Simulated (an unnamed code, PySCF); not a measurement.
Ga(H)2(Me)(OH2) (CH7GaO), SMILES O.[CH3][GaH2] (of its parts, which are bonded in the computed structure), neutral, multiplicity 1. Atoms are numbered in the order given.

```xyz
10

Ga     0.3797    -0.1382    -0.1634
H      1.1448    -0.8752     1.0147
H      1.2283     0.8517    -1.0670
C     -1.3004    -0.9004    -0.8631
H     -1.8817    -0.1541    -1.4281
H     -1.9357    -1.2968    -0.0548
H     -1.0816    -1.7359    -1.5497
O     -0.3887     1.4630     1.1336
H     -0.0139     2.3077     0.8491
H     -0.0660     1.3226     2.0344
```
Charge 0, spin multiplicity 1.

Geometry optimised at ωB97X-D3(BJ)/def2-SVP. The structure was generated by enumeration; whether it is a known compound was not checked.

Two levels are set side by side: PBE-D3(BJ)/def2-SVP (unnamed code) and ωB97X-D3(BJ)/def2-SVP (PySCF). Each level has its own optimised geometry; the coordinates shown are those of the second. Frequencies come from the Hessian of PySCF at each geometry. Differences are taken from unrounded values.

```csv
quantity,ωB97X-D3(BJ)
mean bond length (Å),1.398
bond Ga1–C4 (Å),1.973
bond Ga1–O8 (Å),2.199
bond Ga1–H2 (Å),1.586
bond Ga1–H3 (Å),1.586
bond C4–H5 (Å),1.102
bond C4–H6 (Å),1.102
bond C4–H7 (Å),1.103
bond O8–H9 (Å),0.967
bond O8–H10 (Å),0.967
highest harmonic wavenumber (cm⁻¹),3933
mean harmonic wavenumber (cm⁻¹),1362
zero-point energy (kcal/mol),46.74
```

Question: What does PBE-D3(BJ) give, and how far is it from ωB97X-D3(BJ)? (The exact figures need the calculation; the answer reports its results.)

Answer: 
```csv
quantity,PBE-D3(BJ),PBE-D3(BJ) minus ωB97X-D3(BJ)
mean bond length (Å),1.410,0.012
bond Ga1–C4 (Å),1.984,0.011
bond Ga1–O8 (Å),2.229,0.030
bond Ga1–H2 (Å),1.599,0.012
bond Ga1–H3 (Å),1.599,0.012
bond C4–H5 (Å),1.108,0.007
bond C4–H6 (Å),1.108,0.007
bond C4–H7 (Å),1.110,0.007
bond O8–H9 (Å),0.977,0.010
bond O8–H10 (Å),0.977,0.010
highest harmonic wavenumber (cm⁻¹),3769,-164
mean harmonic wavenumber (cm⁻¹),1309,-53
zero-point energy (kcal/mol),44.91,-1.83
```

Exact exchange shortens and stiffens bonds; PBE has none. Differences between two approximate levels are no errors against the true value.
